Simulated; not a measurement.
Born–Oppenheimer molecular dynamics of CHF₂NSi (6 atoms, charge 0, multiplicity 1). It starts at the highest image of a converged band. Of that band: Neighbouring images differ by up to 3.0 eV, so the band resolves the path poorly. A vibrational analysis at the climbing image gives one clearly imaginary mode, 1141i cm⁻¹: a first-order saddle point.

Method: RKS B3LYP-D4/cc-pVDZ.

| Property | Result |
| --- | --- |
| ensemble | NVE (velocity Verlet) |
| time step | 0.5 fs |
| steps asked | 200 |
| starting velocities drawn for | 300 K |
| seed | 7504 |

Frames 0.5 fs apart, positions in Å, forces in eV/Å.

Velocities at 75.0 fs (Å/ps):

```
N -0.46 -6.50 1.74
C 2.29 0.53 -5.52
Si -1.31 6.00 -0.02
F -1.78 -2.85 -0.97
F 2.78 -3.22 -0.80
H -3.23 31.10 75.43
```

```xyz
6
Properties=species:S:1:pos:R:3:forces:R:3 time_fs=75.0 energy_less_start_eV=-0.335 T=946
N 0.047 -1.970 0.855 0.42 1.44 0.01
C 0.262 -0.841 0.567 -0.56 -1.39 -1.05
Si -0.089 1.058 -0.297 0.86 -3.99 0.87
F -1.504 0.576 -1.016 0.85 1.01 -0.12
F 1.292 1.018 -1.239 -1.36 0.85 0.41
H -0.078 0.829 1.208 -0.20 2.07 -0.12
6
Properties=species:S:1:pos:R:3:forces:R:3 time_fs=75.5 energy_less_start_eV=-0.337 T=951
N 0.047 -1.973 0.856 0.51 1.86 -0.11
C 0.263 -0.841 0.564 -0.67 -1.67 -0.94
Si -0.090 1.061 -0.297 0.90 -4.19 1.34
F -1.505 0.575 -1.016 0.87 1.05 -0.09
F 1.294 1.017 -1.239 -1.40 0.89 0.43
H -0.080 0.847 1.245 -0.21 2.06 -0.63
6
Properties=species:S:1:pos:R:3:forces:R:3 time_fs=76.0 energy_less_start_eV=-0.335 T=948
N 0.047 -1.975 0.856 0.58 2.21 -0.21
C 0.264 -0.841 0.561 -0.78 -1.88 -0.86
Si -0.090 1.063 -0.297 0.94 -4.39 1.74
F -1.506 0.574 -1.016 0.90 1.10 -0.06
F 1.295 1.015 -1.240 -1.43 0.93 0.45
H -0.082 0.870 1.281 -0.21 2.04 -1.07
6
Properties=species:S:1:pos:R:3:forces:R:3 time_fs=76.5 energy_less_start_eV=-0.334 T=946
N 0.047 -1.978 0.857 0.64 2.49 -0.30
C 0.265 -0.842 0.558 -0.87 -2.03 -0.79
Si -0.091 1.065 -0.297 0.99 -4.60 2.08
F -1.506 0.572 -1.017 0.92 1.15 -0.04
F 1.296 1.014 -1.240 -1.46 0.97 0.47
H -0.085 0.897 1.315 -0.22 2.01 -1.42
6
Properties=species:S:1:pos:R:3:forces:R:3 time_fs=77.0 energy_less_start_eV=-0.340 T=958
N 0.047 -1.980 0.858 0.69 2.69 -0.37
C 0.265 -0.843 0.554 -0.95 -2.10 -0.73
Si -0.091 1.067 -0.296 1.03 -4.80 2.34
F -1.507 0.572 -1.018 0.94 1.21 -0.01
F 1.296 1.013 -1.240 -1.50 1.02 0.48
H -0.088 0.930 1.345 -0.22 1.98 -1.71
6
Properties=species:S:1:pos:R:3:forces:R:3 time_fs=77.5 energy_less_start_eV=-0.358 T=995
N 0.047 -1.981 0.859 0.73 2.83 -0.43
C 0.266 -0.844 0.551 -1.01 -2.10 -0.69
Si -0.091 1.068 -0.296 1.07 -5.00 2.56
F -1.507 0.571 -1.018 0.96 1.26 0.01
F 1.297 1.012 -1.240 -1.53 1.07 0.50
H -0.092 0.968 1.371 -0.22 1.93 -1.95
6
Properties=species:S:1:pos:R:3:forces:R:3 time_fs=78.0 energy_less_start_eV=-0.394 T=1063
N 0.048 -1.982 0.859 0.75 2.89 -0.47
C 0.266 -0.846 0.547 -1.06 -2.02 -0.66
Si -0.092 1.069 -0.295 1.11 -5.18 2.73
F -1.507 0.570 -1.019 0.98 1.32 0.03
F 1.298 1.011 -1.240 -1.56 1.12 0.51
H -0.097 1.010 1.392 -0.22 1.87 -2.15
6
Properties=species:S:1:pos:R:3:forces:R:3 time_fs=78.5 energy_less_start_eV=-0.448 T=1169
N 0.048 -1.983 0.860 0.76 2.87 -0.49
C 0.266 -0.848 0.543 -1.10 -1.88 -0.64
Si -0.092 1.070 -0.293 1.14 -5.35 2.86
F -1.508 0.570 -1.019 1.00 1.38 0.05
F 1.298 1.010 -1.240 -1.59 1.17 0.52
H -0.102 1.056 1.408 -0.21 1.80 -2.31
6
Properties=species:S:1:pos:R:3:forces:R:3 time_fs=79.0 energy_less_start_eV=-0.524 T=1316
N 0.049 -1.983 0.860 0.75 2.78 -0.49
C 0.266 -0.851 0.539 -1.12 -1.66 -0.64
Si -0.092 1.070 -0.292 1.17 -5.49 2.96
F -1.508 0.569 -1.020 1.02 1.43 0.07
F 1.298 1.010 -1.240 -1.62 1.22 0.53
H -0.107 1.107 1.419 -0.20 1.72 -2.44
6
Properties=species:S:1:pos:R:3:forces:R:3 time_fs=79.5 energy_less_start_eV=-0.622 T=1505
N 0.049 -1.982 0.861 0.73 2.62 -0.48
C 0.265 -0.854 0.535 -1.12 -1.38 -0.64
Si -0.092 1.069 -0.290 1.19 -5.61 3.03
F -1.507 0.569 -1.020 1.04 1.48 0.09
F 1.297 1.009 -1.240 -1.64 1.26 0.54
H -0.113 1.162 1.424 -0.19 1.62 -2.54
6
Properties=species:S:1:pos:R:3:forces:R:3 time_fs=80.0 energy_less_start_eV=-0.741 T=1735
N 0.050 -1.982 0.861 0.69 2.39 -0.45
C 0.265 -0.857 0.531 -1.11 -1.02 -0.66
Si -0.091 1.068 -0.289 1.20 -5.69 3.07
F -1.507 0.569 -1.021 1.05 1.53 0.11
F 1.297 1.009 -1.240 -1.66 1.29 0.55
H -0.119 1.220 1.423 -0.18 1.51 -2.63
6
Properties=species:S:1:pos:R:3:forces:R:3 time_fs=80.5 energy_less_start_eV=-0.879 T=2002
N 0.051 -1.980 0.861 0.64 2.09 -0.39
C 0.264 -0.860 0.527 -1.08 -0.61 -0.68
Si -0.091 1.067 -0.286 1.21 -5.73 3.08
F -1.507 0.570 -1.021 1.07 1.56 0.13
F 1.296 1.008 -1.240 -1.68 1.32 0.56
H -0.126 1.283 1.415 -0.16 1.37 -2.70
```

Of the whole run (100 fs, mean temperature of the second half 3245 K): The conserved energy stayed within 0.52 meV per atom of its start (net change 0.012 meV per atom), so the integration is sound. The system heated up, since it started high on the potential surface and ran downhill. A run of 0.1 ps of so small a system gives no equilibrium averages. The orbitals stay closed-shell, which can raise the energy where a bond breaks towards radicals; this wasn't checked here.

Time of the run: 9.8 min on 1 thread of Arm Neoverse V1, with other jobs on the host, peak memory 0.14 GiB.
